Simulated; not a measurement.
Ideal-gas functions of CH$_{4}$Cl$_{2}$OZr, SMILES `[CH3][Zr]([OH])([Cl])[Cl]` at 600 K and 1 bar, from a frequency run at PBE0-D4/def2-TZVP.

Molar mass 194.17 g/mol, point group Cs (symmetry number 1), electronic degeneracy 1, moments of inertia 248.57, 367.608, 433.447 u Å². Harmonic wavenumbers (cm⁻¹, unscaled): 93, 95, 111, 120, 141, 155, 244, 296, 379, 402, 501, 516, 535, 748, 1171, 1408, 1410, 3017, 3108, 3110, 3985.

Use S(trans) = R[1.5 ln M + 2.5 ln T − 1.1517]; rotational temperatures θ = 24.2544 K / I; S(rot) = R[ln(√π/σ · √(T³/θAθBθC)) + 1.5]; for each mode x = 1.438777 ν̃/T, S = R[x/(eˣ − 1) − ln(1 − e⁻ˣ)] and H = RT x/(eˣ − 1); 1 cm⁻¹ = 0.0119627 kJ/mol; R = 8.31446 J/(mol·K).

Problem. By hand: the entropy, in J/(mol·K).

Solution. Translation 189.1. Rotation: θ = 0.0976, 0.066, 0.056 K, giving 130.0. Vibration, mode by mode: 20.81, 20.63, 19.34, 18.70, 17.37, 16.59, 12.89, 11.34, 9.39, 8.93, 7.27, 7.05, 6.79, 4.49, 2.02, 1.28, 1.28, 0.05, 0.04, 0.04, 0.01, in all 186.3. Electronic 0.0. Sum 505.4 J/(mol·K).

Problem. By hand: H − E and G − E in kJ/mol, counted from the electronic energy.

Solution. Zero-point energy ½ × 21545 × 0.0119627 = 128.9; thermal vibration 50.5; translation, rotation and pV give 4 RT = 20.0. H − E = 199.4 kJ/mol, and G − E = 199.4 − 600 × 505.4/1000 = -103.8 kJ/mol.

Vibration gives 37 % of the entropy, 96.9 J/(mol·K) of it from the modes under 150 cm⁻¹: soft modes count most, and the harmonic formula is weakest for them. The sum counts one conformer and one mirror image; others add a mixing term.

Wall times of runs on this molecule (9 atoms): PBE0-D4/def2-TZVP relaxation, 31 s; PBE0-D4/def2-TZVP vibrational analysis, 1.7 min. They ran on 4 threads of Intel Xeon Platinum 8581C. The hosts were shared, and the program was a development build.
